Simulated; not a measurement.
Results at the PBE0-D4/def2-TZVP geometry: LUMO energy (PBE0/def2-TZVPP) -1.81 eV; HOMO energy (PBE0/def2-TZVPP) -6.25 eV; HOMO–LUMO gap (PBE0/def2-TZVPP) 4.44 eV.

Each molecule was computed in one conformer, which needn't be the lowest.

Which molecule gave them?
A. `BCC(C)=S`
B. `ClC1([TeH])CC1`
C. `B/C=C(\C)S`
D. `OPN[SiH3]`

A. The others give `ClC1([TeH])CC1`: -1.01, -6.38, 5.38; `OPN[SiH3]`: -0.04, -7.02, 6.98; `B/C=C(\C)S`: -1.90, -6.99, 5.08.

Wall-clock times of runs on species here: PBE0-D4/def2-TZVP vibrational analysis (3 runs), 1.9 to 5 min each. They ran on 2 to 4 threads of Arm Neoverse V1 or Intel Xeon 6975P-C (where recorded). Some shared hosts; development build.
